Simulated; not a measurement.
Isolated molecules relaxed with PBE0-D4/def2-TZVP; ΔE leaves out vibrations. CCSD(T)/CBS is the MP2 limit (def2-TZVPP, def2-QZVPP) plus CCSD(T) − MP2 in def2-TZVPP, frozen cores. This one scheme is used for every species. Functionals use def2-TZVPP. B3LYP here is the variant with VWN-RPA as its local correlation; programs differ in this. HSE06 is defined as in plane-wave codes. One conformer a species, not always the lowest.

Reaction (formal hydrolysis of the Si–C bond): `N[SiH](O)C=S` + H₂O → `N[SiH](O)O` + `C=S`

`N[SiH](O)C=S`:

Z-matrix (Å, degrees):
```
Si
O 1 1.644
C 1 1.883 2 102.2
N 1 1.704 2 111.6 3 -124.1
H 1 1.486 2 113.2 3 116.7
H 2 0.959 1 116.6 3 171.6
S 3 1.612 1 121.9 2 -155.5
H 3 1.094 1 119.2 2 25.9
H 4 1.008 1 120.5 2 68.3
H 4 1.007 1 118.6 2 -149.7
```

H₂O:

Z-matrix (Å, degrees):
```
O
H 1 0.960
H 1 0.960 2 105.1
```

`N[SiH](O)O`:

Z-matrix (Å, degrees):
```
Si
O 1 1.639
O 1 1.639 2 116.1
N 1 1.714 2 107.1 3 -119.6
H 1 1.475 2 104.4 3 114.2
H 2 0.959 1 117.1 3 74.9
H 3 0.959 1 117.0 2 -75.2
H 4 1.008 1 119.6 2 171.6
H 4 1.008 1 119.6 2 -46.2
```

`C=S`:

```xyz
4

C     0.098   -0.007    0.048
S    -1.338    0.096   -0.649
H     0.283    0.365    1.056
H     0.957   -0.455   -0.454
```

```
             level  ΔE (kJ/mol)  difference from CCSD(T)/CBS
            PBE-D4        -98.5                          9.0
         revPBE-D4        -96.3                         11.2
         r2SCAN-D4       -110.9                         -3.4
            B97M-V       -114.5                         -7.0
           PBE0-D4       -102.6                          4.9
          B3LYP-D4       -108.9                         -1.4
        r2SCAN0-D4       -112.2                         -4.7
          HSE06-D4       -102.5                          5.0
          BHLYP-D4       -114.6                         -7.1
      CAM-B3LYP-D4       -115.1                         -7.6
           ωB97X-V       -111.0                         -3.5
           ωB97M-V       -111.0                         -3.5
            B2PLYP       -115.5                         -8.0
          PBE-QIDH       -109.9                         -2.4
               PBE       -103.3                          4.2
            revPBE       -103.2                          4.3
              BLYP       -114.2                         -6.7
            r2SCAN       -112.3                         -4.8
              PBE0       -107.1                          0.4
             B3LYP       -116.6                         -9.1
           r2SCANh       -113.0                         -5.5
           r2SCAN0       -114.0                         -6.5
             HSE06       -106.9                          0.6
             BHLYP       -122.2                        -14.7
         CAM-B3LYP       -120.0                        -12.5
           LC-ωPBE       -111.4                         -3.9
RPA@PBE/def2-TZVPP       -110.0                         -2.5
       HF/def2-SVP       -117.4                         -9.9
     CCSD/def2-SVP       -108.5                         -1.0
  CCSD(T)/def2-SVP       -106.3                          1.2
     HF/def2-TZVPP       -129.2                        -21.7
    MP2/def2-TZVPP       -110.1                         -2.6
SCS-MP2/def2-TZVPP       -113.7                         -6.2
   CCSD/def2-TZVPP       -114.3                         -6.8
CCSD(T)/def2-TZVPP       -111.1                         -3.6
    MP2/def2-QZVPP       -108.3                         -0.8
SCS-MP2/def2-QZVPP       -111.9                         -4.4
      HF/CBS(def2)       -129.9                        -22.4
     MP2/CBS(def2)       -106.5                          1.0
    CCSD/CBS(def2)       -110.7                         -3.2
       CCSD(T)/CBS       -107.5                            0
```

Largest T1 diagnostic among the species: 0.016.

Leaving LDA and LC-ωPBE aside and taking each functional with its dispersion term where it has one, the values spread over 19.2 kJ/mol, from B2PLYP to revPBE-D4. From BLYP to BHLYP (50 % exact exchange), in def2-TZVPP and without D4, ΔE moves by −8.0 kJ/mol. The D4 term adds +7.7 kJ/mol with B3LYP and +4.5 kJ/mol with PBE0; it sums over pairs of atoms, weighted by their polarisabilities, and B3LYP, whose exchange is more repulsive, gets the larger term.

CCSD(T)/CBS has its own doubt, a few kJ/mol and more with outer-core shells, so smaller differences from it don't rank the levels.

Wall times of runs on species here (3 to 10 atoms): revPBE-D4/def2-TZVPP single point (4 runs), 0.2 to 1.9 s each; PBE0-D4/def2-TZVPP single point (4 runs), 0.2 to 2.9 s each; B3LYP-D4/def2-TZVPP single point (4 runs), 0.25 to 4.3 s each; r2SCAN0-D4/def2-TZVPP single point (4 runs), 0.4 to 4.8 s each; PBE0-D4/def2-TZVP relaxation (4 runs), 0.8 to 34 s each; PBE0-D4/def2-TZVP vibrational analysis (4 runs), 0.8 s to 2.3 min each. They ran on 2 to 4 threads of AMD EPYC 7R13 or Arm Neoverse V1 (where recorded). Some hosts were shared with other jobs. The program was a development build.
